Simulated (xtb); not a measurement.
xtb input (GFN2-xTB):

```bash
xtb mol.xyz --gfn 2 --sp --chrg 0 --uhf 1
```
mol.xyz:
```
4

C     -0.00000000    -0.00000000     0.00000000
H      1.07877132     0.00818296     0.01706258
H     -0.54598586     0.92977198    -0.03910430
H     -0.53278545    -0.93795494     0.02204172
```

Output:

```
           -------------------------------------------------
          |                Calculation Setup                |
           -------------------------------------------------

           -------------------------------------------------
          |                 G F N 2 - x T B                 |
           -------------------------------------------------

        Reference                      10.1021/acs.jctc.8b01176
      * Hamiltonian:
        H0-scaling (s, p, d)           1.850000    2.230000    2.230000
        zeta-weighting                 0.500000
      * Dispersion:
        s8                             2.700000
        a1                             0.520000
        a2                             5.000000
        s9                             5.000000
      * Repulsion:
        kExp                           1.500000    1.000000
        rExp                           1.000000
      * Coulomb:
        alpha                          2.000000
        third order                    shell-resolved
        anisotropic                    true
        a3                             3.000000
        a5                             4.000000
        cn-shift                       1.200000
        cn-exp                         4.000000
        max-rad                        5.000000

          ...................................................
          :                      SETUP                      :
          :.................................................:
          :  # basis functions                   7          :
          :  # atomic orbitals                   7          :
          :  # shells                            5          :
          :  # electrons                         7          :
          :  max. iterations                   250          :
          :  Hamiltonian                  GFN2-xTB          :
          :  restarted?                      false          :
          :  GBSA solvation                  false          :
          :  PC potential                    false          :
          :  electronic temp.          300.0000000     K    :
          :  accuracy                    1.0000000          :
          :  -> integral cutoff          0.2500000E+02      :
          :  -> integral neglect         0.1000000E-07      :
          :  -> SCF convergence          0.1000000E-05 Eh   :
          :  -> wf. convergence          0.1000000E-03 e    :
          :  Broyden damping             0.4000000          :
          :  net charge                          0          :
          :  unpaired electrons                  1          :
          ...................................................

 iter      E             dE          RMSdq      gap      omega  full diag
   1     -3.6082533 -0.360825E+01  0.508E+00   11.84       0.0  T
   2     -3.6171010 -0.884764E-02  0.310E+00   12.13       1.0  T
   3     -3.6174713 -0.370298E-03  0.752E-01   12.15       1.0  T
   4     -3.6176272 -0.155963E-03  0.109E-01   12.01       1.0  T
   5     -3.6176254  0.185682E-05  0.369E-02   12.02       1.4  T
   6     -3.6176279 -0.247959E-05  0.889E-04   12.01      56.2  T
   7     -3.6176279 -0.110674E-08  0.212E-05   12.01    2358.3  T
   8     -3.6176279 -0.485390E-12  0.514E-06   12.01    9732.1  T

   *** convergence criteria satisfied after 8 iterations ***

         #    Occupation            Energy/Eh            Energy/eV
      -------------------------------------------------------------
         1        2.0000           -0.5688632             -15.4796
         2        2.0000           -0.4724249             -12.8553
         3        2.0000           -0.4724249             -12.8553
         4        1.0000           -0.3313053              -9.0153 (HOMO)
         5                          0.1100763               2.9953 (LUMO)
         6                          0.2784682               7.5775
         7                          0.2784682               7.5775
      -------------------------------------------------------------
                  HL-Gap            0.4413817 Eh           12.0106 eV
             Fermi-level           -0.2562398 Eh           -6.9726 eV

 SCC (total)                   0 d,  0 h,  0 min,  0.001 sec
 SCC setup                      ...        0 min,  0.000 sec (  4.669%)
 Dispersion                     ...        0 min,  0.000 sec (  1.856%)
 classical contributions        ...        0 min,  0.000 sec (  0.945%)
 integral evaluation            ...        0 min,  0.000 sec (  6.795%)
 iterations                     ...        0 min,  0.001 sec ( 59.854%)
 molecular gradient             ...        0 min,  0.000 sec ( 10.367%)
 printout                       ...        0 min,  0.000 sec (  5.022%)

         :::::::::::::::::::::::::::::::::::::::::::::::::::::
         ::                     SUMMARY                     ::
         :::::::::::::::::::::::::::::::::::::::::::::::::::::
         :: total energy              -3.562708851195 Eh    ::
         :: gradient norm              0.013726274950 Eh/a0 ::
         :: HOMO-LUMO gap             12.010606390244 eV    ::
         ::.................................................::
         :: SCC energy                -3.617627860438 Eh    ::
         :: -> isotropic ES            0.001653016365 Eh    ::
         :: -> anisotropic ES          0.001447592922 Eh    ::
         :: -> anisotropic XC          0.006170998845 Eh    ::
         :: -> dispersion             -0.000465915086 Eh    ::
         :: repulsion energy           0.054919009244 Eh    ::
         :: add. restraining           0.000000000000 Eh    ::
         :: total charge              -0.000000000000 e     ::
         :::::::::::::::::::::::::::::::::::::::::::::::::::::

           -------------------------------------------------
          |                Property Printout                |
           -------------------------------------------------

    * Orbital Energies and Occupations

         #    Occupation            Energy/Eh            Energy/eV
      -------------------------------------------------------------
         1        2.0000           -0.5688632             -15.4796
         2        2.0000           -0.4724249             -12.8553
         3        2.0000           -0.4724249             -12.8553
         4        1.0000           -0.3313053              -9.0153 (HOMO)
         5                          0.1100763               2.9953 (LUMO)
         6                          0.2784682               7.5775
         7                          0.2784682               7.5775
      -------------------------------------------------------------
                  HL-Gap            0.4413817 Eh           12.0106 eV
             Fermi-level           -0.2562398 Eh           -6.9726 eV

     #   Z          covCN         q      C6AA      α(0)
     1   6 C        2.777    -0.149    31.817     9.239
     2   1 H        0.926     0.050     2.324     2.384
     3   1 H        0.926     0.050     2.324     2.384
     4   1 H        0.926     0.050     2.324     2.384

 Mol. C6AA /au·bohr⁶  :        104.255713
 Mol. C8AA /au·bohr⁸  :       2136.421059
 Mol. α(0) /au        :         16.390201

Wiberg/Mayer (AO) data.
largest (>0.10) Wiberg bond orders for each atom

 ---------------------------------------------------------------------------
     #   Z sym  total        # sym  WBO       # sym  WBO       # sym  WBO
 ---------------------------------------------------------------------------
     1   6 C    2.986 --     2 H    0.995     3 H    0.995     4 H    0.995
     2   1 H    0.998 --     1 C    0.995
     3   1 H    0.998 --     1 C    0.995
     4   1 H    0.998 --     1 C    0.995
 ---------------------------------------------------------------------------
Note: The following floating-point exceptions are signalling: IEEE_DENORMAL
normal termination of xtb

Topologies differ in total number of bonds
Writing topology from bond orders to xtbtopo.mol

molecular dipole:
                 x           y           z       tot (Debye)
 q only:       -0.000       0.000      -0.000
   full:       -0.000       0.000      -0.000       0.000
molecular quadrupole (traceless):
                xx          xy          yy          xz          yz          zz
 q only:        0.155       0.000       0.154       0.007      -0.015      -0.309
  q+dip:        0.645       0.001       0.644       0.031      -0.063      -1.289
   full:        0.344       0.001       0.343       0.017      -0.034      -0.687

           -------------------------------------------------
          | TOTAL ENERGY               -3.562708851195 Eh   |
          | GRADIENT NORM               0.013726274950 Eh/α |
          | HOMO-LUMO GAP              12.010606390244 eV   |
           -------------------------------------------------

------------------------------------------------------------------------
------------------------------------------------------------------------
 total:
 SCF:
```
